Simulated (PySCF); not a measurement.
Al(F)2(OH)(NH3) (AlF₂H₄NO), SMILES N.[OH][Al]([F])[F] (of its parts, which are bonded in the computed structure), neutral, multiplicity 1.

The structure is a stationary point at r2SCAN-D4/def2-SVP. One conformer was computed; it need not be the lowest.

Calculation: PySCF with PBE/def2-TZVP.

Symmetry labels are those of the subgroup Cs that the program uses (full group Cs).

**Question.** List the valence orbital energies around the gap with their symmetry. (The exact figures need the calculation; the answer reports its results.)

**Answer.** 
```json
[
 {"orbital": "HOMO−7", "symmetry": "A'", "energy (eV)": "-9.76"},
 {"orbital": "HOMO−6", "symmetry": "A\"", "energy (eV)": "-9.33"},
 {"orbital": "HOMO−5", "symmetry": "A'", "energy (eV)": "-8.66"},
 {"orbital": "HOMO−4", "symmetry": "A'", "energy (eV)": "-8.40"},
 {"orbital": "HOMO−3", "symmetry": "A\"", "energy (eV)": "-8.33"},
 {"orbital": "HOMO−2", "symmetry": "A\"", "energy (eV)": "-8.14"},
 {"orbital": "HOMO−1", "symmetry": "A'", "energy (eV)": "-7.40"},
 {"orbital": "HOMO", "symmetry": "A\"", "energy (eV)": "-6.75"},
 {"orbital": "LUMO", "symmetry": "A'", "energy (eV)": "-1.09"},
 {"orbital": "LUMO+1", "symmetry": "A'", "energy (eV)": "0.32"},
 {"orbital": "LUMO+2", "symmetry": "A\"", "energy (eV)": "0.99"},
 {"orbital": "LUMO+3", "symmetry": "A'", "energy (eV)": "1.10"}
]
```
